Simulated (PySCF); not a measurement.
Electronic absorption of C5H8O2Si

Compound: C₅H₈O₂Si.
Bonds: C1–C2, C2–C3 (triple), C3–C4, C4–C5, C5–O6 (double), C5–O7, O7–Si8. Hydrogens: H9, H10, H11 on C1; H12, H13 on C4; H14, H15, H16 on Si8.

Computed with TDDFT CAM-B3LYP/def2-SVPD, vertical, gas phase, core orbitals frozen in the response (PySCF). Geometry: GFN2-xTB, one conformer, isolated molecule. Torsions of this conformer, `[CH3:1][C:2]#[C:3][CH2:4][C:5](=[O:6])[O:7][SiH3:8]`: C3–C4–C5–O6 97°, C4–C5–O7–Si8 177°.

List the vertical singlet excitations with oscillator strengths and describe the spectrum.

| state | E (eV) | E (hartree) | f | \|μ\| (D) | main configurations (H = HOMO, L = LUMO) |
| --- | --- | --- | --- | --- | --- |
| S1 | 5.74 | 0.2108 | 0.013 | 0.76 | H-2→L+1 (42%), H→L+1 (42%) |
| S2 | 6.34 | 0.2328 | 0.0008 | 0.19 | H-1→L+1 (56%) |
| S3 | 6.73 | 0.2473 | 0.019 | 0.86 | H-2→L+1 (25%), H→L+1 (19%), H-1→L+6 (14%) |
| S4 | 6.90 | 0.2536 | 0.0014 | 0.23 | H→L+6 (37%), H→L (16%), H-1→L+6 (9%) |
| S5 | 6.97 | 0.2562 | 0.0043 | 0.41 | H→L (43%), H→L+6 (12%), H→L+3 (11%) |
| S6 | 7.02 | 0.2578 | 0.0041 | 0.39 | H-1→L (50%), H-1→L+3 (20%), H-1→L+2 (16%) |
| S7 | 7.46 | 0.2743 | 0.047 | 1.29 | H→L+1 (17%), H-1→L+6 (14%), H→L+8 (12%) |
| S8 | 7.56 | 0.2778 | 0.0026 | 0.30 | H-1→L+8 (20%), H-1→L+1 (17%), H→L+3 (13%) |

Triplets (Tamm–Dancoff): T1 5.17 eV, H→L+1 (48%), H-2→L+1 (25%); T2 5.57 eV, H-2→L+1 (26%), H-1→L+6 (14%), H-1→L+5 (10%); T3 5.88 eV, H-1→L+1 (35%), H→L+6 (15%), H-1→L+8 (10%).

The lowest singlet comes at 216 nm (553 kJ/mol) in the ultraviolet; it is weak; its leading configuration is HOMO-2→LUMO+1 (42%). The most intense listed level is S7 at 7.46 eV (166 nm, f = 0.047), 1.73 eV above S1. Löwdin shares by element: HOMO carbon 70% or more, oxygen 11% or more (atoms not listed hold the other 19%); LUMO silicon 27%, oxygen 9% or more, carbon 9% or more, hydrogen 8% or more (atoms not listed hold the other 46%). Orbital energies (eV): HOMO-3 -10.70, HOMO-2 -10.06, HOMO-1 -8.90, HOMO -8.80, LUMO 0.86, LUMO+1 0.95, LUMO+2 1.23. The listed states span 1.82 eV, and the widest gap between neighbours is 0.60 eV (S1 to S2). Of the 8 states listed, 3 reach f = 0.01 and none stays under 0.0005. No computed singlet lies in the visible range (380 to 750 nm); the lowest, at 216 nm, stands 2.47 eV above its violet end (3.26 eV). The window holds the lowest 8 singlets.

On Intel Xeon at 2.50 GHz, one thread (shared host), this took 2.6 min of wall time (grids of density and orbitals included) and 1.1 GiB of memory at its peak.
